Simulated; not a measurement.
Two isomers of C2H10GeOSi: A = `C[SiH2][O][GeH2][CH3]`, B = `CO[SiH](C)[GeH3]`.

Isolated molecules relaxed with PBE0-D4/def2-TZVP; ΔE leaves out vibrations. CCSD(T)/CBS is the MP2 limit (def2-TZVPP, def2-QZVPP) plus CCSD(T) − MP2 in def2-TZVPP, frozen cores. Functionals use def2-TZVPP. B3LYP here is the variant with VWN-RPA as its local correlation; programs differ in this. For Ge outer-core shells are correlated without core-valence functions, which leaves a few kJ/mol of doubt a bond. Scalar relativity is left out up to krypton. Each species was taken in one conformer, which may not be the lowest.

(1) Which is lower in electronic energy at CCSD(T)/CBS, and by how much? (Best estimate.)

(2) Give E(B) − E(A) in kJ/mol with B2PLYP, MP2/def2-TZVPP, HF/def2-TZVPP, CCSD/def2-TZVPP, PBE0-D4, B3LYP-D4, B3LYP. (An estimate is asked.)

Largest T1 diagnostic: 0.012.

Answers

(1) The calculation gave: A, by 117.5 kJ/mol.

(2) Computed: B2PLYP 117.5, MP2/def2-TZVPP 130.5, HF/def2-TZVPP 129.6, CCSD/def2-TZVPP 121.1, PBE0-D4 100.3, B3LYP-D4 107.3, B3LYP 107.7. None reverses the order clearly.

From PBE to PBE0 (25 % exact exchange), in def2-TZVPP and without D4, E(B) − E(A) moves by +7.4 kJ/mol.

Wall times of runs on species here: CCSD(T)/def2-TZVPP single point (2 runs), 18 s to 6.4 min each. They ran on 2 to 8 threads of AMD EPYC 7R13 or Arm Neoverse V2, plus one NVIDIA H100 GPU for one of the runs. Shared hosts and GPUs; development build.
